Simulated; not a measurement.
Basis sets compared for Ge(iPr)Me3 (C6H16Ge). The state is a singlet with charge 0. Geometry PBE-D4/def2-SVP. The program on 4 threads of Arm Neoverse V1 on a shared host; times are rough, and most runs start from earlier orbitals.

```xyz
23

C     0.4265   -1.0204   -0.6823
C    -0.8070   -1.6574   -1.3334
C     1.0965   -1.9658    0.3221
C    -1.2972    0.4552    1.6388
C    -0.8291    1.9280   -1.1882
C     1.6266    1.5655    0.8634
Ge   -0.0194    0.7336    0.1591
H     1.1619   -0.7752   -1.4823
H    -1.2667   -0.9981   -2.0980
H    -1.5915   -1.8873   -0.5804
H    -0.5517   -2.6170   -1.8349
H     1.3853   -2.9279   -0.1559
H     2.0156   -1.5283    0.7634
H     0.4135   -2.2166    1.1621
H    -1.5579    1.4235    2.1110
H    -0.8632   -0.2023    2.4183
H    -2.2328   -0.0118    1.2714
H    -0.1511    2.0580   -2.0556
H    -1.0267    2.9274   -0.7514
H    -1.7901    1.5173   -1.5568
H     1.4044    2.5637    1.2911
H     2.3767    1.6942    0.0573
H     2.0772    0.9419    1.6610
```

Binding counts from free atoms (C triplet, Ge triplet, H doublet) in the same basis, without a counterpoise term.

```
           level  functions  energy (Eh)  HOMO (eV)  LUMO (eV)  binding per atom (eV)  wall time
 PBE-D4/def2-SVP        196   -2314.2120      -6.02       0.51                   4.01      3.3 s
PBE0-D4/def2-SVP        196   -2314.3252      -7.25       1.33                   3.98        6 s
```

Q: Estimate the rows for PBE-D4/def2-TZVP (with forces), PBE0-D4/def2-TZVP.

A: 
```
                         level  functions  energy (Eh)  HOMO (eV)  LUMO (eV)  binding per atom (eV)  wall time
PBE-D4/def2-TZVP (with forces)        330   -2314.7361      -6.11      -0.01                   3.98        8 s
             PBE0-D4/def2-TZVP        330   -2314.8395      -7.28       0.76                   3.95       14 s
```
